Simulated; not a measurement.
```xyz
11

C     0.0710    1.5298    0.4513
Si    0.2264    0.0142   -0.6196
C    -0.5450   -1.4924    0.1570
I     2.6171   -0.4368   -0.9909
H     0.5405    1.3662    1.4236
H    -0.9855    1.7651    0.6120
H     0.5482    2.3909   -0.0196
H    -0.3497    0.2627   -1.9663
H    -0.0866   -1.7064    1.1248
H    -1.6155   -1.3252    0.3102
H    -0.4210   -2.3680   -0.4825
```

The species carries charge 0 and has multiplicity 1. I: def2 effective core potential.

Task: List the PBE0/def2-TZVPP orbital energies in eV (the Gaussian-basis code of the program). (An estimate is asked.)

Result: Computed: Occupied: -1803.20, -278.03, -278.03, -187.33, -145.45, -133.22, -133.03, -133.03, -100.17, -100.08, -100.06, -52.33, -52.26, -52.26, -52.10, -52.10, -20.41, -19.55, -18.98, -13.87, -12.06, -11.98, -11.54, -11.48, -9.56, -9.41, -8.95, -7.40, -7.39. Lowest empty: -0.05, 1.02, 1.06, 1.85, 2.07, 2.47, 2.70, 2.94.
